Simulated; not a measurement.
Task: All-electron atom: Mt4+ in [Rn] 5f14 6d5 (the NIST ground configuration). Calculated with a radial shooting solver on a logarithmic mesh with Libxc functionals: scalar-relativistic Kohn-Sham, PBE, spin-polarised, spherical densities, point nucleus; open shells are filled with parallel spins first (spin-orbit coupling, left out, can overturn this in heavy ions). Some entries of the table are withheld. Estimate them.

orbital,occ.,eigenvalue (eV),<1/r> (bohr^-1),<r> (bohr)
1s down,1,-179684.4,178.3,0.01026
1s up,1,-179684.4,178.3,0.01026
2s up,1,-36130.92,41.93,0.04311
2s down,1,-36130.75,41.93,0.04311
2p up,3,-27492.47,30.22,0.04307
2p down,3,-27492.30,30.22,0.04307
3s up,1,-9631.243,14.97,0.1124
3s down,1,-9631.179,14.97,0.1124
3p up,3,-7321.743,11.81,0.1216
3p down,3,-7321.679,11.81,0.1216
3d up,5,-5874.821,10.68,0.1120
3d down,5,-5874.698,10.68,0.1120
4s up,1,-2734.522,6.535,0.2401
4s down,1,-2734.375,6.535,0.2401
4p up,3,-1988.361,5.345,0.2683
4p down,3,-1988.233,5.345,0.2683
4d up,5,-1437.307,4.792,0.2770
4d down,5,-1437.153,4.792,0.2770
4f up,7,-913.8583,4.439,0.2640
4f down,7,-913.7105,4.439,0.2640
5s up,1,-718.2985,3.074,0.4770
5s down,1,-717.9419,3.074,0.4770
5p up,3,-472.9451,2.522,0.5509
5p down,3,-472.6403,2.521,0.5510
5d up,5,-275.3139,2.145,0.6252
5d down,5,-275.0178,2.145,0.6248
6s up,1,-157.6736,(1),0.9958
6s down,1,-156.1743,(2),0.9886
6p up,3,-95.0924,1.046,1.247
5f up,7,-94.2092,1.678,0.7759
5f down,7,-93.5214,1.688,0.7698
6p down,3,-92.1927,1.061,1.234
6d up,5,-47.7308,0.7476,1.696
6d down,0,-43.9111,0.7489,1.702

Result: 
(1) 6s up <1/r> (bohr^-1): 1.364
(2) 6s down <1/r> (bohr^-1): 1.376

Time and hardware: the calculation behind this took 0.39 s on one thread (processor not recorded).
